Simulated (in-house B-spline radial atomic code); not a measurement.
**RPA correlation on SCAN: Ds⁵⁺**

Configuration [Rn] 5f14 6d5, highest spin, mean-field start SCAN. Computed with a B-spline radial code for spherical atoms: all electrons, scalar-relativistic (spin-free one-electron X2C), finite nucleus, each spin shell either full or empty, empty states to l = 9 with an (l + 1/2)⁻⁴ tail; G0W0 by contour deformation at full frequency.

Without the two-electron picture change, the correlation of inner shells comes somewhat too large for so heavy an element.

The highest G0W0 level has too low a weight to be given.

Command:
```bash
python run_gw.py task.json out
```
Settings (radii: box in bohr, nucleus in fm):
```
Z                        110
electrons                105
configuration            [Rn] 5f14 6d5
hamiltonian              x2c
method                   scan,scan
lmax                     9
rms_radius               6.05221
spin_polarised           True
box_radius               10.43
intervals                66
```

Time taken, with all properties: 6.1 s on 1 thread of AMD EPYC 9R45 96-Core Processor (Zen 5), with other jobs on the host.

Energies (hartree):

```csv
term,value
mean-field total,-44771.03753
Hartree-Fock functional on these orbitals,-44756.72425
direct second order,-11.548
second-order exchange,2.787
SOSEX correction,2.6522
```

What is the RPA correlation energy, and what remains with SOSEX?

RPA gives -10.253 hartree (-2.66 eV per electron); RPA + SOSEX gives -7.6008, and the second-order doubles -8.7605 hartree (no singles). RPA lacks exchange-type terms and so overcorrelates at short range.
